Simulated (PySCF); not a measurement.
The same groups moved round the core (propene cyano+silyl). Gas-phase values, no solvent. One relaxed conformer stands for each flexible species; it need not be the lowest. Strings in code marks are SMILES. All members: neutral, multiplicity 1. Level: M06-2X/def2-TZVP // B3LYP-D3(BJ)/def2-TZVP (PySCF), beside PBE-D3(BJ)/def2-TZVP // B3LYP-D3(BJ)/def2-TZVP (PySCF) at the same geometries. 

| species | HOMO–LUMO gap, PBE (eV) | HOMO–LUMO gap, M06-2X (eV) |
|---|---|---|
| `C/C=C(\[SiH3])C#N` | 4.24 | 8.30 |
| `N#C/C=C/C[SiH3]` (C–C–C–Si torsion 103°) | 4.26 | 8.27 |
| `C/C([SiH3])=C/C#N` | 4.28 | 8.36 |
| `C/C([SiH3])=C\C#N` | 4.29 | 8.36 |
| `C/C(C#N)=C/[SiH3]` | 4.33 | 8.41 |
| `C=C[C@@H]([SiH3])C#N` (C–C–C–Si torsion 100°) | 5.19 | 9.33 |
| `N#CC/C=C\[SiH3]` (C–C–C–C torsion 124°) | 5.19 | withheld |
| `C=C([SiH3])CC#N` (Si–C–C–C torsion 59°) | 5.29 | 9.55 |

Task: Fit y = a + b·x, y being the HOMO–LUMO gap at the first level, to the 7 complete rows by least squares, with x = the PBE value in eV. Give a, b and the rms residual, and predict the withheld value.

Result: Means of the 7 rows: x̄ = 4.5543, ȳ = 8.6543 eV. Σ(x − x̄)² = 1.3262 and Σ(x − x̄)(y − ȳ) = 1.5263, so b = 1.151 and a = ȳ − b·x̄ = 3.412 eV. The rms residual is 0.035 eV. At x = 5.19 the line gives 9.39 eV. The run for `N#CC/C=C\[SiH3]` (C–C–C–C torsion 124°) gave 9.43 eV, so the line is off by 0.04 eV, within twice the rms residual.

Codes: PySCF.
